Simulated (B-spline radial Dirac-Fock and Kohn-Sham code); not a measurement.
**X-ray scattering factor of Pt²⁺**

System: platinum as Pt²⁺, configuration [Xe] 4f14 5d8, inside a Watson sphere of charge -2 and radius 1.6 Å (a model of the Madelung potential; inside it an electron's potential energy is raised by 18.0 eV).

The computed values come from a radial finite-basis atomic code: Dirac-Fock densities. f₀ is the Fourier transform of the spherical electron density, S the Waller-Hartree incoherent function, and s = sin θ/λ.

```csv
s (Å⁻¹),f₀,S
0,76.000,0.000
0.05,75.230,0.838
0.1,73.079,2.957
0.15,69.943,5.582
0.2,66.272,8.183
0.25,62.440,10.623
0.3,58.698,12.949
0.35,55.181,15.219
0.4,51.946,17.446
0.45,48.996,19.611
0.5,46.308,21.684
0.6,41.588,25.466
0.7,37.530,28.714
0.8,33.954,31.502
0.9,30.766,33.966
1,27.931,36.213
1.1,25.438,38.303
1.2,23.281,40.265
1.4,19.901,43.876
1.6,17.543,47.132
1.8,15.874,50.053
2,14.594,52.621
2.5,11.967,57.548
3,9.598,60.907
3.5,7.675,63.373
4,6.337,65.304
5,4.932,68.148
6,4.176,70.107
```

f₀ starts at the number of electrons, 76, and has fallen to half at s ≈ 0.69 Å⁻¹. The sum of ⟨r²⟩ over the electrons is 42.59 bohr².
